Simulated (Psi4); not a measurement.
The Psi4 input:
```
memory 2 GB

molecule {
-1 2
C    -1.14762513    0.02603731    0.00494983
C     0.34331707   -0.39971770    0.11496049
N     1.35031630    0.27156055   -0.09560609
H    -1.65947905   -0.62089377   -0.72103085
H    -1.64071404   -0.11653138    0.97659776
H    -1.32617261    1.07858365   -0.30578618
}

set {
  basis 6-31g**
  reference uks
  scf_type pk
  puream true
  d_convergence 1e-8
  dft_radial_points 99
  dft_spherical_points 590
}

energy('r2scan')
print_variables()
```

What does this run give for the nuclear repulsion energy, total energy, <S^2>, number of basis functions?


```yaml
nuclear_repulsion_energy: 56.6691 Eh
total_energy: -132.5901 Eh
"<S^2>": 0.754
number_of_basis_functions: 57
```

A gas-phase anion may not be bound at this level; its values then depend on the basis.

These values belong to the state on which the SCF converged, which isn't shown to be the lowest.
